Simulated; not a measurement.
Ionisation ladder of ytterbium, from Yb XXIII to Yb XLIV. Each ion is in the ground configuration listed by NIST, and IE = E(next ion) - E(this ion). Method: Dirac Kohn-Sham, BLYP, spin-unpolarised, spherical densities, finite nucleus; open shells fill j = l - 1/2 first; Fermi nuclear charge, rms radius 5.3108 fm; computed with a radial shooting solver on a logarithmic mesh with Libxc functionals.

species,configuration,"IE, Delta-SCF (eV)",-e(HOMO) (eV),HOMO,"IE, NIST (eV)",kind,error (eV)
Yb XXIII,[Kr] 4d10 4f2,616.42,594.31,4f5/2,610,theory,+6.4
Yb XXIV,[Kr] 4d10 4f1,661.43,638.74,4f5/2,651,theory,+10.4
Yb XXV,[Kr] 4d10,882.43,860.06,4d5/2,882,theory,+0.4
Yb XXVI,[Kr] 4d9,927.60,904.91,4d5/2,924,theory,+3.6
Yb XXVII,[Kr] 4d8,973.39,950.39,4d5/2,971,theory,+2.4
Yb XXVIII,[Kr] 4d7,1019.8,996.50,4d5/2,1019,theory,+0.8
Yb XXIX,[Kr] 4d6,1066.8,1043.2,4d5/2,1065,theory,+1.8
Yb XXX,[Kr] 4d5,1114.4,1090.5,4d5/2,1114,theory,+0.4
Yb XXXI,[Kr] 4d4,1176.7,1152.2,4d3/2,1175,theory,+1.7
Yb XXXII,[Kr] 4d3,1226.1,1201.3,4d3/2,1224,theory,+2.1
Yb XXXIII,[Kr] 4d2,1276.0,1250.9,4d3/2,1275,theory,+1.0
Yb XXXIV,[Kr] 4d1,1326.5,1301.2,4d3/2,1324,theory,+2.5
Yb XXXV,[Kr],1518.7,1493.7,4p3/2,1516,theory,+2.7
Yb XXXVI,[Ar] 3d10 4s2 4p5,1569.1,1543.8,4p3/2,1564,theory,+5.1
Yb XXXVII,[Ar] 3d10 4s2 4p4,1619.7,1594.3,4p3/2,1618,theory,+1.7
Yb XXXVIII,[Ar] 3d10 4s2 4p3,1670.5,1645.1,4p3/2,1668,theory,+2.5
Yb XXXIX,[Ar] 3d10 4s2 4p2,1796.9,1770.2,4p1/2,1789,theory,+7.9
Yb XL,[Ar] 3d10 4s2 4p1,1850.5,1823.7,4p1/2,1845,theory,+5.5
Yb XLI,[Ar] 3d10 4s2,1989.7,1963.3,4s1/2,1978,theory,+11.7
Yb XLII,[Ar] 3d10 4s1,2042.8,2016.1,4s1/2,2036,semi-emp.,+6.4
Yb XLIII,[Ar] 3d10,3443.1,3384.1,3d5/2,3443,theory,+0.1
Yb XLIV,[Ar] 3d9,3562.3,3502.5,3d5/2,3555,theory,+7.3

Reference values: NIST Atomic Spectra Database (exp. = measured, semi-emp. = semi-empirical, theory = theoretical value adopted there). Errors are taken from the NIST values before rounding. The ionisation energy per charge of the ion left behind rises most, in proportion, at Yb XLIII ([Ar] 3d10), from 48.639 to 80.073 eV. Spin polarisation and multiplet splitting are left out, so open shells lie too high by an amount that depends on their filling.

Beside tabulated values, note that spin-unpolarised runs miss the spin-polarisation part of the exchange energy of open shells.

Time and hardware: 23 timed runs behind this took 0.06 to 0.11 s of wall time each (median 0.09 s), on one thread (processor not recorded).
